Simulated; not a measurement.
Numerical settings for the rutherfordium ion Rf+, [Rn] 5f14 6d1 7s2. Method: Dirac Kohn-Sham, LDA (Slater exchange, Perdew-Wang correlation), spin-unpolarised, spherical densities, point nucleus; open shells fill j = l - 1/2 first; computed with a radial shooting solver on a logarithmic mesh with Libxc functionals. The defaults (mesh step 0.008 in ln r, mesh end at 40 bohr or more with all orbitals vanishing there, Anderson mixing 0.5 over 9 steps, residual threshold near 1e-9 with the energy settled to 1e-9 hartree or 1e-11 of itself, here a cap of 57 iterations) give E = -38759.879 hartree and 6d3/2 at -10.220 eV in 15 iterations. Run on one thread of a shared host, so times are rough (Intel(R) Xeon(R) 6975P-C): 0.19 s of CPU time, 0.19 s wall, 15 iterations on 2686 mesh points. Changes against that run (0 stands for a change within the tolerance of the run):

setting	iterations	converged	E (mhartree)	e(6d3/2) (meV)	CPU (s)
mesh step in ln r 0.02	15	yes	+0.00362	0	0.09
mesh step in ln r 0.08	2	no	diverged	-	0.06
mesh step in ln r 0.05	15	yes	+0.9	-0.00594	0.04
mesh end (bohr) 5	14	yes	+109	+1.89e+03	0.18
mesh end (bohr) 12	15	yes	+0.0017	+0.172	0.18
residual threshold 0.001	9	yes	0	+3.4	0.14
residual threshold 1e-13	21	yes	0	0	0.24
mixing 0.05	26	yes	0	0	0.33
linear mixing, mixing 0.05	57	no	+5.85	-272	0.68
linear mixing, mixing 0.5	30	yes	0	0	0.3
mixing history 20	19	yes	0	0	0.23
iteration cap 5	5	no	+13.6	+231	0.1

Settings that end as converged yet miss the energy by more than 1 mhartree: mesh end (bohr) 5 (+0.109 hartree). A mesh that ends early acts as a hard wall.
